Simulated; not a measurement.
Compare A (`COB1C[SiH2]1`) with its isomer B (`C=C(O)B[SiH3]`).

Program: an electronic-structure code. Geometries: PBE0-D4/def2-TZVP. ΔE: electronic, gas phase. CCSD(T)/CBS adds triple-zeta CCSD(T) − MP2 to the extrapolated MP2 energy (def2 sets, frozen cores). DFT in def2-TZVPP. B3LYP here is the variant with VWN-RPA as its local correlation; programs differ in this. Each species was taken in one conformer, which may not be the lowest.

A:

```xyz
12

C    -0.890   -1.580    1.350
O    -1.188   -0.697    0.280
B    -0.266    0.081   -0.273
C    -0.191    1.185   -1.354
Si    1.472    0.966   -0.428
H     0.169   -1.524    1.612
H    -1.146   -2.595    1.043
H    -1.502   -1.304    2.210
H    -0.798    2.085   -1.265
H    -0.145    0.843   -2.390
H     2.594    0.479   -1.268
H     1.891    2.061    0.484
```

B:

Z-matrix (Å, degrees):
```
Si
B 1 2.018
H 1 1.489 2 110.7
H 1 1.489 2 110.7 3 -120.1
H 1 1.497 2 112.6 3 119.9
C 2 1.535 1 123.6 3 -119.8
H 2 1.195 1 119.1 3 60.2
O 6 1.363 2 122.3 1 -0.1
C 6 1.346 2 119.5 1 179.8
H 8 0.963 6 108.8 2 -0.0
H 9 1.080 6 119.4 2 0.1
H 9 1.086 6 122.0 2 -179.9
```

(1) Which is lower in electronic energy at CCSD(T)/CBS, and by how much? (An estimate is asked.)

(2) Give E(B) − E(A) in kJ/mol with PBE-D4, HF/def2-TZVPP, B2PLYP, r2SCAN-D4, PBE0-D4, B3LYP-D4, B3LYP. (Best estimate.)

Largest T1 diagnostic: 0.014.

Results:

(1) The calculation gave: A, by 76.3 kJ/mol.

(2) The program gave: PBE-D4 81.6, HF/def2-TZVPP 59.4, B2PLYP 76.7, r2SCAN-D4 84.1, PBE0-D4 86.5, B3LYP-D4 70.9, B3LYP 73.0. None reverses the order clearly.

In def2-TZVPP, CCSD(T) changes the Hartree–Fock value by +15.9 kJ/mol (the triples alone add −1.0 kJ/mol) and MP2 changes it by +26.7 kJ/mol. From PBE to PBE0 (25 % exact exchange), in def2-TZVPP and without D4, E(B) − E(A) moves by +4.7 kJ/mol.

Wall-clock times of runs on species here (12 atoms): PBE-D4/def2-TZVPP single point (2 runs), 2 to 2.8 s each; PBE0-D4/def2-TZVPP single point (2 runs), 2.8 s each; r2SCAN-D4/def2-TZVPP single point (2 runs), 3.7 to 4.7 s each; B3LYP-D4/def2-TZVPP single point (2 runs), 4.5 to 4.7 s each; PBE0-D4/def2-TZVP relaxation (2 runs), 42 to 91 s each; CCSD(T)/def2-TZVPP single point (2 runs), 64 s to 2.4 min each. They ran on 4 threads of Arm Neoverse V1 or Intel Xeon 6975P-C. The hosts were shared with other jobs. The program was a development build.
